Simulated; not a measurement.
`CC(=N)SBO` + H₂Te → `OB[TeH]` + `CC(=N)S`  (ligand exchange at a B–S bond)

Isolated molecules relaxed with PBE0-D4/def2-TZVP; ΔE leaves out vibrations. CCSD(T)/CBS adds triple-zeta CCSD(T) − MP2 to the extrapolated MP2 energy (def2 sets, frozen cores). Elements past krypton have def2 core potentials. For Te outer-core shells are correlated without core-valence functions, which leaves a few kJ/mol of doubt a bond. One conformer a species, not always the lowest.

```tsv
level	ΔE (kJ/mol)
CCSD(T)/def2-TZVPP	18.4
MP2/CBS(def2)	12.5
```

(1) What does CCSD(T)/CBS give? (An estimate is asked.)

Largest T1 diagnostic among the species: 0.014.

Results:

(1) Computed: +15.8 kJ/mol. The listed levels differ from it by 2.6, -3.3 kJ/mol.

CCSD(T)/CBS has its own doubt, a few kJ/mol and more with outer-core shells, so smaller differences from it don't rank the levels.

Wall-clock times of runs on species here: PBE0-D4/def2-TZVP vibrational analysis (3 runs), 1.5 s to 1.7 min each. They ran on 2 threads of AMD EPYC 9R45 or Intel Xeon at 2.5 GHz (where recorded). Some shared hosts; development build.
